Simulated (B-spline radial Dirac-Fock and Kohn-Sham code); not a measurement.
## Electron momentum distribution of No³⁺: Compton profiles

System: the No³⁺ ion in the configuration [Rn] 5f11 7s2 (not the ground configuration).

Model: the impulse approximation on relativistic Hartree-Fock (Dirac-Fock) wave functions, averaged over the configuration. Program: a radial finite-basis atomic code. pz is in atomic units of momentum; subshell profiles are per electron, for a selection of subshells; open shells are spread over both j values by their weights.

```
 pz   J total   J 2p1/2   J 3p1/2   J 7s1/2
0.3     10.10    0.0107    0.0289     0.657
0.4     9.633    0.0107    0.0289     0.462
0.5     9.204    0.0107    0.0289     0.300
0.6     8.844    0.0107    0.0289     0.187
0.8     8.303    0.0107    0.0289    0.0918
  1     7.853    0.0107    0.0289    0.0812
1.2     7.389    0.0107    0.0289    0.0771
1.4     6.921    0.0107    0.0289    0.0610
1.6     6.495    0.0107    0.0289    0.0406
1.8     6.133    0.0107    0.0288    0.0242
  2     5.830    0.0107    0.0288    0.0141
2.5     5.217    0.0107    0.0288   0.00710
  3     4.638    0.0107    0.0288   0.00683
  4     3.494    0.0107    0.0286   0.00336
  5     2.659    0.0107    0.0283   0.00111
  7     1.862    0.0107    0.0271  0.000762
 10     1.238    0.0106    0.0234  0.000192
 15    0.6351    0.0103    0.0144  9.38e-05
 20    0.3677   0.00977   0.00671  2.91e-05
 30    0.1516   0.00783   0.00133  9.69e-06
 40   0.07467   0.00557   0.00101  5.10e-06
 60   0.02510   0.00237  0.000676    < 1e-6
100  0.006319  0.000432  0.000134    < 1e-6
```

**Question.** What is the peak value J(0), and which subshell contributes most to it?

**Answer.** J(0) = 10.96. The 7s1/2 subshell gives the largest part, 19 %.

Mean momentum ⟨p⟩ by subshell (a.u.): 1s1/2 138, 2s1/2 48.9, 2p1/2 62.8, 2p3/2 46.7, 3s1/2 23.7, 3p1/2 28.1, 3p3/2 23.3, 3d3/2 28.0, 3d5/2 26.7, 4s1/2 12.8, 4p1/2 14.4, 4p3/2 12.4, 4d3/2 14.1, 4d5/2 13.5, 4f5/2 15.0, 4f7/2 14.7, 5s1/2 6.65, 5p1/2 7.18, 5p3/2 6.25, 5d3/2 6.46, 5d5/2 6.20, 5f5/2 5.47, 5f7/2 5.33, 6s1/2 2.95, 6p1/2 3.02, 6p3/2 2.47, 7s1/2 1.12.

Values without a named source are computed, but for edge energies of neutral atoms, which are taken from tables.
